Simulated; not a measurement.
All-electron atom: Fm in [Rn] 5f12 6d0.5 7s1.5 (fractional occupations, a model configuration).

All-electron calculation, Dirac Kohn-Sham, PBE, spin-unpolarised, spherical densities, finite nucleus; open shells fill j = l - 1/2 first; Fermi nuclear charge, rms radius 5.89 fm (estimated from 0.836 A^(1/3) + 0.57 fm). Program: a radial shooting solver on a logarithmic mesh with Libxc functionals.

Energy parts (hartree):
| part | energy |
|---|---|
| total | -34881.1573 |
| kinetic | 44890.9987 |
| electron-nucleus | -92073.0239 |
| Hartree | 12861.7927 |
| exchange-correlation | -560.9248 |

Orbitals (lengths in bohr, moments of r in powers of bohr):
orbital,occ.,eigenvalue (hartree),<r>
1s1/2,2,-5223.419,0.01201
2s1/2,2,-1007.856,0.04948
2p1/2,2,-976.2545,0.03950
2p3/2,4,-761.4117,0.05089
3s1/2,2,-260.9320,0.1294
3p1/2,2,-246.1214,0.1208
3p3/2,4,-195.5484,0.1412
3d3/2,4,-172.1947,0.1211
3d5/2,6,-162.4766,0.1270
4s1/2,2,-69.51484,0.2792
4p1/2,2,-62.59312,0.2760
4p3/2,4,-48.86514,0.3147
4d3/2,4,-37.92409,0.3084
4d5/2,6,-35.48651,0.3195
4f5/2,6,-21.06920,0.3022
4f7/2,8,-20.39220,0.3075
5s1/2,2,-15.91382,0.5676
5p1/2,2,-13.04811,0.5843
5p3/2,4,-9.49588,0.6659
5d3/2,4,-5.29738,0.7281
5d5/2,6,-4.77220,0.7561
5f5/2,6,-0.21042,1.106
5f7/2,6,-0.13877,1.158
6s1/2,2,-2.17589,1.257
6p1/2,2,-1.32743,1.404
6p3/2,4,-0.79291,1.700
6d3/2,0.5,-0.02807,3.990
6d5/2,0,-0.01548,4.861
7s1/2,1.5,-0.14893,3.880

The highest occupied level is 6d3/2 at -0.764 eV. The electron density at the nucleus is 1.218e+07 e/bohr^3. The density falls to 0.001 e/bohr^3 at r = 4.97 bohr. Summed over all electrons, <r^2> = 90.62 bohr^2, which gives a Langevin (diamagnetic) susceptibility term of -71.8 x 10^-6 cm^3/mol.

Run time: the run behind this needed 0.27 s on one thread (processor not recorded).
